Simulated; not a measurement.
The gradient vanishes at this geometry of Sn2H2 (point group D2h).

```xyz
4

Sn     0.0000     0.0000    -1.4730
Sn     0.0000     0.0000     1.4730
H      1.2149     0.0000     0.0000
H     -1.2149     0.0000     0.0000
```
Charge 0, spin multiplicity 1.

Problem. A frequency calculation with PBE-D3(BJ)/def2-TZVP with def2 ECPs, restricted as run follows. What does it show?

Solution. First-order saddle, 458i cm⁻¹. Vibrational wavenumbers (cm⁻¹): 458i, 176, 1138, 1279, 1323, 1324. The lowest imaginary mode moves mainly H4, H3. Stepping along it and relaxing lowers the energy by 25.08 kJ/mol: the network is kept, and the end is three-dimensional, 5 bonds (2 H with 2 neighbours, 2 Sn with 3 neighbours) (that point against this one: Sn–Sn 2.78 against 2.95 Å; H–Sn 1.98 against 1.91 Å; sorted bond angles differing by up to 12°; H–Sn–Sn–H torsions 108° against 180°), and the point group is then C2v (minimum). The finite-difference Hessian keeps the D3 coordination weights fixed. Spin–orbit coupling is left out, which matters for heavy atoms.
